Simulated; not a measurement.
Coupled-cluster diagnostics for the cluster Si4C (the lowest singlet isomer of a short search).

Geometry of the singlet (B3LYP-D4/def2-SVP):

Cartesian coordinates in Å:
```
Si -0.722 -1.417 -0.302
Si 1.109 1.104 -1.143
Si -1.571 0.361 1.076
Si 1.396 -0.718 0.398
C -0.211 0.669 -0.030
```

Correlated methods freeze 21 core orbitals. The structure comes from a short search, and lower isomers may exist.

Geometry of the charge 0 triplet (B3LYP-D4/def2-SVP):

```tsv
atom	x (Å)	y (Å)	z (Å)
Si1	0.971	-0.890	-0.784
Si2	-1.155	-1.109	0.657
Si3	1.498	0.973	0.853
Si4	-1.154	0.517	-1.180
C5	-0.160	0.509	0.453
```

Geometry of the charge 0 quintet (B3LYP-D4/def2-SVP):

Cartesian coordinates in Å:
```
Si -1.321 -0.779 0.960
Si 0.306 2.071 -0.122
Si 1.303 -1.204 0.352
Si -0.401 -0.315 -1.517
C 0.112 0.227 0.327
```

(1) Estimate the CCSD(T) correlation energy, the shares of MP2 and (T), T1 and the reference's ⟨S²⟩ for: charge 0, singlet, own geometry in def2-TZVPP; charge 0, triplet, own geometry in def2-TZVPP; charge 0, quintet, own geometry in def2-TZVPP; charge 1, doublet, vertical in def2-TZVPP; and the rough time on 4 threads of Arm Neoverse V1 on a shared host.

Results:

(1) 
```tsv
state	basis	correlation (eV)	MP2 share (%)	(T) share (%)	T1	⟨S²⟩ (pure)	wall time	remarks
charge 0, singlet, own geometry	def2-TZVPP	-17.633	90.2	7.9	0.027	0.00 (0.00)	26 s	large T1 (0.027), restricted SCF unstable
charge 0, triplet, own geometry	def2-TZVPP	-16.978	88.5	7.5	0.033	2.09 (2.00)	9.7 min	–
charge 0, quintet, own geometry	def2-TZVPP	-16.063	86.4	6.9	0.033	6.10 (6.00)	9.2 min	–
charge 1, doublet, vertical	def2-TZVPP	-16.465	87.2	7.6	0.043	0.99 (0.75)	9.5 min	spin-contaminated (⟨S²⟩ 0.99)
```
Customary marks for T1 are 0.02 (closed shells), 0.045 (open shells) and about 0.05 (3d metals). T1 exceeds 0.02 in 4 of 4 rows and 0.045 in 0; the higher it lies, the less the single-reference result can be trusted.
